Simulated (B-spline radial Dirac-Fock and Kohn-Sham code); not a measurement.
K-shell conversion coefficients of Es against transition energy

The computed values come from a radial B-spline solver: a Dirac-Hartree-Slater potential of the neutral atom with a Latter tail (no hole, which puts coefficients of high multipoles low close above an edge), finite nucleus with surface currents. Subshells within 1 keV of threshold and pair formation are left out.

```
energy (keV)       E1       E3      E4       M1      M3      M4
         162    0.135    0.134   0.114     8.32    32.2    26.6
         179    0.109    0.196   0.253     6.27    28.0    32.5
         200   0.0856    0.234   0.390     4.58    22.2    31.9
         204   0.0820    0.237   0.409     4.33    21.2    31.3
         311   0.0338    0.190   0.436     1.33    6.44    12.1
         340   0.0282    0.169   0.392     1.04    4.89    9.25
         464   0.0154    0.104   0.235    0.444    1.86    3.43
         476   0.0147   0.0995   0.224    0.414    1.72    3.16
         500   0.0134   0.0914   0.204    0.362    1.47    2.69
         523   0.0123   0.0845   0.187    0.320    1.28    2.32
         924  0.00455   0.0301  0.0585   0.0688   0.238   0.381
        1000  0.00398   0.0260  0.0496   0.0556   0.190   0.300
        2000  0.00128  0.00718  0.0121  0.00836  0.0302  0.0429
```

**Question.** How fast do they fall between 924 and 2000 keV?

**Answer.** As powers of the energy: E1 E^-1.65, E3 E^-1.86, E4 E^-2.04, M1 E^-2.73, M3 E^-2.67, M4 E^-2.83.
